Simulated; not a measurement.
Reactions of H₅NSeSi (`N[SiH2][SeH]`).

Isolated molecules relaxed with PBE0-D4/def2-TZVP; ΔE leaves out vibrations. CCSD(T)/CBS adds triple-zeta CCSD(T) − MP2 to the extrapolated MP2 energy (def2 sets, frozen cores). This one scheme is used for every species. Functionals use def2-TZVPP. Elements past krypton have def2 core potentials. For Br, Ge, In, Se, Sn outer-core shells are correlated without core-valence functions, which leaves a few kJ/mol of doubt a bond. Scalar relativity is left out up to krypton. Each species was taken in one conformer, which may not be the lowest.

```
                                                                   reaction  CCSD(T)/CBS(def2) (eV)
                                `N[SiH2][SeH]` + H–F → `F[SiH2][SeH]` + NH₃                       ?
       `N[SiH2][SeH]` + `C[CH](Cl)[SnH3]` → `CC(Cl)[SiH2]N` + `[SeH][SnH3]`                       ?
                    `N[SiH2][SeH]` + `CC(O)F` → `CC(O)(F)[SeH]` + `N[SiH3]`                    1.23
       `N[SiH2][SeH]` + `CC1(F)[SiH2]S1` → `N[SiH](F)[SeH]` + `CC1[SiH2]S1`                   -2.43
             `N[SiH2][SeH]` + `C[SiH]1CO1` → `C[Si]1([SeH])CO1` + `N[SiH3]`                   -0.02
                                   `N[SiH2][SeH]` + PH₃ → `N[SiH2]P` + H₂Se                    0.57
        `N[SiH2][SeH]` + `Cl[CH2][GeH3]` → `Cl[CH2][GeH2][SeH]` + `N[SiH3]`                    0.15
`N[SiH2][SeH]` + `[OH][In]([Br])[Br]` → `N[SiH]([SeH])Br` + `[OH][InH][Br]`                    0.23
                             `N[SiH2][SeH]` + CH₃SH → `CS[SiH2][SeH]` + NH₃                   -0.10
                             `N[SiH2][SeH]` + ethanol → `CCO[SiH2]N` + H₂Se                       ?
```

Problem. Fill in the missing values. (Estimate.)

Solution. The program gave: `N[SiH2][SeH]` + H–F → `F[SiH2][SeH]` + NH₃: -0.82 eV; `N[SiH2][SeH]` + `C[CH](Cl)[SnH3]` → `CC(Cl)[SiH2]N` + `[SeH][SnH3]`: -0.32 eV; `N[SiH2][SeH]` + ethanol → `CCO[SiH2]N` + H₂Se: -0.41 eV.

Largest T1 diagnostic: 0.014, for `[OH][InH][Br]`.

Wall times of runs on species here (2 to 14 atoms): PBE0-D4/def2-TZVPP single point (27 runs), 0.15 to 16 s each; PBE0-D4/def2-TZVP relaxation (27 runs), 0.76 s to 2.5 min each; PBE0-D4/def2-TZVP vibrational analysis (19 runs), 1.2 s to 3.9 min each; CCSD(T)/def2-TZVPP single point (27 runs), 0.25 s to 7 min each. They ran on 2 to 4 threads of various AMD EPYC, Arm Neoverse and Intel Xeon processors (where recorded). Some hosts were shared, so the times are rough. The program was a development build.
